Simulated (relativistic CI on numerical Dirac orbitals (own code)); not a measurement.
**Calculated levels, Ds93+**

Computed by Dirac-Coulomb-Breit CI, separate exchange-only KLI orbitals for each configuration, a model potential for QED, unscaled Slater integrals (own radial code, finite nucleus).

Configuration list (outside the closed core [Ne]): 3s2 3p5, 3s2 3p4 3d, 3s 3p6, 3s 3p5 3d, 3s 3p4 3d2, 3p6 3d, 3s2 3p4 4s, 3s2 3p3 3d 4p, 3s2 3p4 4p, 3s 3p4 3d 4s, 3s2 3p4 4d, 3p6 4s, 3s2 3p4 4f, 3s 3p5 4s, 3p6 4p, 3s 3p5 4p, 3p5 3d 4p, 3s 3p5 4d, 3s2 3p4 5s, 3s2 3p3 4s 4p, 3s 3p5 4f, 3s2 3p4 5p, 3s2 3p4 5d, 3s2 3p4 5f, 3s2 3p4 5g, 3s 3p4 4s2, 3s2 3p4 6s, 3s2 3p4 6p, 3s2 3p3 3d2, 3s2 3p2 3d3, 3s 3p3 3d3, 3s2 3p2 3d2 4s, 3s2 3p2 3d2 4p, 3s2 3p2 3d2 4d, 3p5 3d2, 3p4 3d3, 3p4 3d2 4s, 3p4 3d2 4p, 3p4 3d2 4d, 3s2 3p3 3d 4s, 3s 3p3 3d2 4s, 3s2 3p2 3d 4s2, 3s2 3p2 3d 4s 4p, 3s2 3p2 3d 4s 4d, 3p5 3d 4s, 3p4 3d 4s2, 3p4 3d 4s 4p, 3p4 3d 4s 4d, 3s2 3p3 4s2, 3s 3p3 3d 4s2, 3s2 3p2 4s2 4p, 3s2 3p2 4s2 4d, 3s2 3p3 4p2, 3s2 3p2 3d 4p2, 3s 3p3 3d 4p2, 3s2 3p2 4s 4p2, 3s2 3p2 4p3, 3s2 3p2 4p2 4d. Double excitations out of closed p, d and f shells are left out; levels of such configurations are missing from the list, as are those of other unlisted configurations, and high levels can miss mixing partners. These lack a partner that the ground configuration has and come out too high: 3s2 3p4 4f, 3s 3p5 4p, 3s 3p5 4d, 3s2 3p4 5s, 3s 3p5 4f.

The lowest level is 3s2 3p5 2P°_3/2, with 100 % of that term; Hund's rules for 3s2 3p5 give 2P° with J = 3/2, in agreement.

```csv
No.,Configuration,Term,J,E (eV),%,Landé g
1,3s2 3p5,2P°,3/2,0.00,100,1.301
2,3p4(1D) 3d,2D,3/2,397.44,34,1.153
3,3p4(3P) 3d,4D,5/2,408.93,31,1.117
4,3p4(3P) 3d,2F,7/2,409.83,38,1.074
5,3p4(3P) 3d,4P,1/2,410.55,53,1.796
6,3p4(1S) 3d,2D,3/2,445.87,65,0.806
7,3p3(2P°) 3d2(3F),4F°,3/2,819.94,27,0.882
8,3p3(2P°) 3d2(3F),2G°,7/2,830.85,27,1.001
9,3s2 3p3 3d2,2F°,5/2,830.91,25,0.960
10,3p3(2P°) 3d2(3F),4D°,1/2,832.37,48,0.216
11,3p3(2P°) 3d2(1S),2P°,3/2,877.03,24,1.301
12,3p4(1D) 3d,2F,7/2,889.00,49,1.225
13,3p4(3P) 3d,4F,9/2,890.73,67,1.229
14,3p4(3P) 3d,2P,1/2,909.02,65,1.040
15,3p4(1S) 3d,2D,5/2,941.29,57,1.184
16,3p4(3P) 3d,2P,3/2,952.77,46,1.188
17,3p4(3P) 3d,2D,5/2,959.24,64,1.189
18,3p2(3P) 3d3(2D),4F,3/2,1271.20,32,0.749
19,3p3(2P°) 3d2(3F),4G°,9/2,1304.34,33,1.146
20,3p3(2P°) 3d2(3F),4F°,7/2,1313.70,22,1.186
21,3p3(2P°) 3d2(1G),2H°,11/2,1333.03,44,1.105
22,3p3(2P°) 3d2(3F),2F°,5/2,1334.23,24,1.130
23,3p3(2P°) 3d2(3F),4D°,3/2,1334.33,34,1.056
24,3p3(2D°) 3d2(3P),4P°,1/2,1335.29,40,1.561
25,3p3(2P°) 3d2(3P),4D°,5/2,1336.01,27,1.323
26,3s2 3p3 3d2,2F°,7/2,1343.36,32,1.067
27,3p3(2P°) 3d2(3F),2G°,7/2,1363.51,24,1.095
28,3p3(2P°) 3d2(3P),2D°,5/2,1363.86,25,1.161
29,3p3(2P°) 3d2(3P),2P°,3/2,1371.19,23,1.318
30,3p3(2P°) 3d2(1G),2G°,9/2,1371.32,39,1.059
31,3p3(2P°) 3d2(3P),2D°,3/2,1386.70,27,1.040
32,3p3(2P°) 3d2(1G),2F°,5/2,1395.25,48,0.919
33,3p3(2P°) 3d2(3P),2P°,1/2,1401.09,49,0.653
34,3p2(1S) 3d3(4F),4F,5/2,1766.27,33,1.043
35,3p2(1S) 3d3(4P),4P,3/2,1776.57,19,1.122
36,3p2(1S) 3d3(2H),2H,9/2,1779.29,28,0.995
37,3p2(1S) 3d3(2G),2G,7/2,1782.71,26,1.004
38,3p2(1S) 3d3(4P),4P,1/2,1785.81,31,1.734
39,3p3(2P°) 3d2(3F),4G°,11/2,1814.57,45,1.199
40,3p2(1S) 3d3(2D),2D,5/2,1831.71,26,1.166
41,3p3(2P°) 3d2(1D),2D°,5/2,1833.22,31,1.193
42,3p3(2P°) 3d2(1D),2F°,7/2,1837.12,32,1.211
43,3p3(2P°) 3d2(3F),4F°,9/2,1842.43,42,1.193
44,3p3(2P°) 3d2(1D),2P°,1/2,1866.19,48,0.994
45,3p3(2P°) 3d2(3F),2F°,7/2,1890.06,35,1.170
```

Energies count from the lowest computed level; ° marks odd parity. Percentages are summed over parent terms; the parents shown are those of the largest component, closed shells are left out there.

The mean weight of the leading LS term, summed over parents, in these 45 levels is 39 %, and that of the leading jj configuration (from the same eigenvectors) 100 %, so jj coupling describes them better and the LS labels are nominal.

At this charge energies of transitions that change n are usually good to better than 1 %, and those within a shell (Δn = 0) to a few per cent.

LS names give the leading component of a level, which can be under half, so a name can repeat, a term be missing and a line seem to break the LS rules.

Time and hardware: the run behind this needed 13 s (wall time) on one thread of Arm Neoverse V2. The host was shared with other jobs, which can slow a run.
